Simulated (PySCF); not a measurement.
**Substituent chemical shifts**

Parent skeleton `[CH2:1]1[CH2:2][O:3][GeH2:4][O:5]1`; one hydrogen on atom 1 is replaced by X. Hydrogens on one atom are averaged.

- PBE0/pcSseg-1 with gauge-including orbitals
- geometry: PBE0-D3(BJ)/def2-SVP
- run in PySCF
- non-relativistic, one averaged value for each set of equivalent atoms, isolated molecule, one computed conformer

References, each an isolated molecule treated in the same way: TMS for ¹³C (σref 184.41) and ¹H (σref 31.27); ¹⁷O (σref 334.56) vs H2O; ⁷³Ge (σref 1330.28) vs GeMe4.

Parent (X = H): C1 69.0, C2 69.0, O3 34.1, Ge4 55.1, O5 34.1, H(C1) 3.81, H(C2) 3.81, H(Ge4) 5.63 ppm. Effects are Δδ = δ(X) − δ(H), positive for deshielding.

Problem. Give Δδ (ppm) for X = OCOCH3, N=CH2, CH2F, OCHO.

Solution. 
```
     X                       SMILES     C1    C2     O3    Ge4     O5  H(C1)  H(C2)  H(Ge4)
OCOCH3  CC(=O)O[C@H]1C[O][GeH2][O]1  +30.8  +4.3  -15.9  +11.4  +43.7  +2.24  +0.14   +0.18
 N=CH2     C=N[C@@H]1C[O][GeH2][O]1  +24.0  +5.1   -7.4   +2.8  +22.6  +1.78  +0.41   +0.10
  CH2F      FC[C@@H]1C[O][GeH2][O]1   +6.0  +5.3   +3.2   +6.7  +10.1  +0.14  +0.08   +0.06
  OCHO    O=CO[C@@H]1C[O][GeH2][O]1  +25.4  +5.6  -14.7  +11.2  +49.8  +2.92  +0.10   +0.21
```

Problem. Which position responds most, and to which substituents?

Solution. O5: from +10.1 ppm with CH2F to +49.8 ppm with OCHO.

Unscaled 17O shifts of doubly bonded oxygen tend to come out too high, by tens of ppm or more. Experimental scales use liquid or dissolved standards, which lie at an offset from isolated H2O (liquid H2O: subtract about 36 ppm).

Timing: 5 timed runs behind this (PBE0/pcSseg-1 NMR shielding; inputs of 11 to 17 atoms) took 11 to 83 s of wall time each (median 31 s), on one thread of Arm Neoverse N1 or Arm Neoverse V1 (where recorded). Some hosts were shared with other jobs, which can slow a run.
